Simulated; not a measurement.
The numbers below are computed, except where a source is named.
Species: Sc+. Configuration: [Ar] 3d1 4s1.

Level of theory: non-relativistic Kohn-Sham, TPSS, spin-polarised, spherical densities, point nucleus; open shells are filled with parallel spins first; meta-GGA in the generalised Kohn-Sham scheme (a radial shooting solver on a logarithmic mesh with Libxc functionals).

Energy parts (eV):
total: -20691.516
kinetic: 20672.339
electron-nucleus: -48839.164
Hartree: 8530.437
exchange-correlation: -1055.128

Orbitals (lengths in bohr, moments of r in powers of bohr; r(max) is where P^2 peaks):
orbital,occ.,eigenvalue (eV),r(max)
1s up,1,-4389.208,0.04836
1s down,1,-4389.183,0.04836
2s up,1,-479.0207,0.2853
2s down,1,-478.7573,0.2853
2p up,3,-395.7085,0.2329
2p down,3,-395.4927,0.2329
3s up,1,-62.5761,0.9304
3s down,1,-61.6103,0.9293
3p up,3,-41.3222,0.9669
3p down,3,-40.3000,0.9654
3d up,1,-10.4113,1.078
3d down,0,-9.2279,1.077
4s up,1,-10.0946,2.937

The highest occupied level is 4s up at -10.095 eV. Spin moment in Bohr magnetons: 2. For comparison, the ionisation energy in NIST's Atomic Spectra Database is 12.800 eV (measured). In exact Kohn-Sham theory the highest level is minus the ionisation energy, but local and semilocal functionals leave it too shallow, through self-interaction and a potential that decays too fast; potentials with the right tail come closer. The electron density at the nucleus is 6188 e/bohr^3. Summed over all electrons, <r^2> = 29.80 bohr^2, which gives a Langevin (diamagnetic) susceptibility term of -23.6 x 10^-6 cm^3/mol.

Time and hardware: the run behind this took 0.2 s (wall time) on one thread (processor not recorded).
